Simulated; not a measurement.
Reactions of C$_{2}$H$_{8}$O$_{2}$Si$_{2}$ (`O[SiH](O)C=C[SiH3]`).

Computed with an electronic-structure code on PBE0-D4/def2-TZVP structures; ΔE is electronic, products minus reactants. CCSD(T)/CBS is the MP2 limit (def2-TZVPP, def2-QZVPP) plus CCSD(T) − MP2 in def2-TZVPP, frozen cores. This one scheme is used for every species. Double bonds are as drawn, so ΔE can hold a change between cis and trans. DFT in def2-TZVPP. Elements past krypton have def2 core potentials. For Br, Sn outer-core shells are correlated without core-valence functions, which leaves a few kJ/mol of doubt a bond. Scalar relativity is left out up to krypton. Each species was taken in one conformer, which may not be the lowest.

```
                                                                                    reaction  PBE-D4 (kcal/mol)  B2PLYP (kcal/mol)  r2SCAN-D4 (kcal/mol)  CCSD(T)/CBS(def2) (kcal/mol)
        `O[SiH](O)/C=C/[SiH3]` + `[NH2][SnH2][OH]` → `[OH][SnH2][NH][SiH3]` + `C=C[SiH](O)O`              -14.2              -17.0                 -16.0                         -17.1
                                         `O[SiH](O)/C=C/[SiH3]` + H₂ → `C=C[SiH](O)O` + SiH₄               -5.3               -7.8                  -5.8                          -6.2
       `O[SiH](O)/C=C/[SiH3]` + `O[SiH2]N[SiH3]` → `O[SiH2]N[SiH](O)O` + `[SiH3]/C=C/[SiH3]`               -7.4               -6.7                  -7.7                          -7.0
                         `O[SiH](O)/C=C/[SiH3]` + `N=CCl` → `[SiH3]/N=C/Cl` + `C=C[SiH](O)O`              -11.2              -13.5                 -12.7                         -12.2
                                 `O[SiH](O)/C=C/[SiH3]` + HBr → `[SiH3]/C=C/Br` + `O[SiH2]O`               10.2               10.3                  11.1                          11.8
`O[SiH](O)/C=C/[SiH3]` + `[OH][SnH]([OH])[Cl]` → `O[SiH](O)/C=C\[SiH2]Cl` + `[OH][SnH2][OH]`               -0.8                0.1                  -0.6                          -0.2
                                    `O[SiH](O)/C=C/[SiH3]` + H₂ → `O[SiH2]/C=C/[SiH3]` + H₂O               20.9               22.1                  23.4                          21.9
                                 `O[SiH](O)/C=C/[SiH3]` + HCl → `[SiH3]/C=C/Cl` + `O[SiH2]O`               10.8               11.3                  11.6                          13.1
                                              `O[SiH](O)/C=C/[SiH3]` → `O[SiH2]/C=C\[SiH2]O`                3.1                4.3                   3.7                           4.2
                             `O[SiH](O)/C=C/[SiH3]` + `CCN` → `CC[SiH](O)O` + `N/C=C/[SiH3]`              -12.4              -10.5                 -12.6                          -8.9
```

Largest T1 diagnostic: 0.014, for `[OH][SnH2][OH]`.

Wall times of runs on species here (2 to 14 atoms): PBE-D4/def2-TZVPP single point (25 runs), 0.1 to 63 s each on 2 to 4 threads, plus one NVIDIA H100 GPU for 4 of the runs; CCSD(T)/def2-QZVPP single point (6 runs), 0.15 s to 1.9 min each on 2 threads, plus one NVIDIA H100 GPU for one of the runs; CCSD(T)/def2-TZVPP single point (25 runs), 0.1 s to 5.3 min each on 2 to 4 threads, plus one NVIDIA H100 GPU for 5 of the runs; PBE0-D4/def2-TZVP vibrational analysis (18 runs), 0.15 s to 3.3 min each on 2 to 4 threads, plus one NVIDIA H100 GPU for one of the runs. They ran on various AMD EPYC and Arm Neoverse processors (where recorded). Some hosts and some GPUs were shared with other jobs. The program was a development build.
